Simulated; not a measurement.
Species: Si V. Configuration: [He] 2s2 2p4 3s2 (not the ground configuration). Method: scalar-relativistic Kohn-Sham, r2SCAN, spin-polarised, spherical densities, finite nucleus; open shells are filled with parallel spins first; meta-GGA in the generalised Kohn-Sham scheme; Fermi nuclear charge, rms radius 3.1224 fm; computed with a radial shooting solver on a logarithmic mesh with Libxc functionals.

Normalised radial functions P(r) = r R(r), r in bohr:

r,3p up
0.00719,0.0019
0.009067,0.0029
0.01153,0.0046
0.01454,0.0072
0.01833,0.0111
0.02312,0.0170
0.02916,0.0259
0.03677,0.0391
0.04637,0.0581
0.05848,0.0849
0.07375,0.1217
0.09375,0.1717
0.1182,0.2317
0.1491,0.3001
0.188,0.3693
0.2371,0.4238
0.2991,0.4417
0.3771,0.3954
0.4756,0.2621
0.5998,0.0370
0.7625,-0.2637
0.9616,-0.5656
1.213,-0.7937
1.529,-0.8580
1.929,-0.7344
2.432,-0.4865
3.068,-0.2378
3.869,-0.0807
4.879,-0.0180

3p up (empty): eigenvalue -51.296 eV, 1 radial node at r = 0.619 bohr, <r> = 1.65 bohr, 90 % of the charge inside 2.45 bohr.

Timing: the calculation behind this took 0.11 s (wall time) on one thread of Arm Neoverse V2. The host was shared, so the time is rough.
